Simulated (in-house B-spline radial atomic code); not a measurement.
Inner levels of lawrencium as electrons are removed. A shift is the extra binding of the orbital against the neutral atom ([Rn] 5f14 7s2 7p1). The density at the nucleus is averaged over the nuclear charge. Computed with a B-spline radial code for spherical atoms: Dirac-Hartree-Fock, average of the configuration, finite nuclei.

| ion | configuration | shift of 1s1/2 (eV) | shift of 3p1/2 (eV) | shift of 2p3/2 (eV) | radius of 1s1/2 (bohr) | radius of 3p1/2 (bohr) | radius of 2p3/2 (bohr) | Σ<r²> (bohr²) | change of density at nucleus (bohr⁻³) |
| --- | --- | --- | --- | --- | --- | --- | --- | --- | --- |
| Lr85+ | [Ne] 3s2 3p6 | 8131.16 | 7028.23 | 7847.17 | 0.011429 | 0.10875 | 0.048574 | 0.15458 | -113547 |
| Lr86+ | [Ne] 3s2 3p5 | 8441.47 | 7229.67 | 8102.16 | 0.011427 | 0.10837 | 0.048567 | 0.13674 | -120552 |
| Lr87+ | [Ne] 3s2 3p4 | ? | ? | ? | ? | ? | ? | ? | ? |
| Lr88+ | [Ne] 3s2 3p3 | ? | ? | ? | ? | ? | ? | ? | ? |
| Lr89+ | [Ne] 3s2 3p2 | 9386.37 | 7840.69 | 8876.68 | 0.011423 | 0.10734 | 0.048418 | 0.084702 | -142488 |
| Lr90+ | [Ne] 3s2 3p1 | 9706.02 | 8046.62 | 9138.03 | 0.011421 | 0.10699 | 0.048367 | 0.067843 | -150116 |

Question: Fill in the row of Lr87+.

Answer: shift of 1s1/2 (eV): 8754.1; shift of 3p1/2 (eV): 7432.22; shift of 2p3/2 (eV): 8358.75; radius of 1s1/2 (bohr): 0.011426; radius of 3p1/2 (bohr): 0.10803; radius of 2p3/2 (bohr): 0.048517; Σ<r²> (bohr²): 0.11914; change of density at nucleus (bohr⁻³): -127708.

Question: Fill in the row of Lr88+.

Answer: shift of 1s1/2 (eV): 9069.07; shift of 3p1/2 (eV): 7635.9; shift of 2p3/2 (eV): 8616.93; radius of 1s1/2 (bohr): 0.011424; radius of 3p1/2 (bohr): 0.10768; radius of 2p3/2 (bohr): 0.048468; Σ<r²> (bohr²): 0.1018; change of density at nucleus (bohr⁻³): -135020.

Time and hardware: 7 timed runs behind this took 0.21 to 3.3 s of wall time each (median 0.46 s), on one thread (processor not recorded).
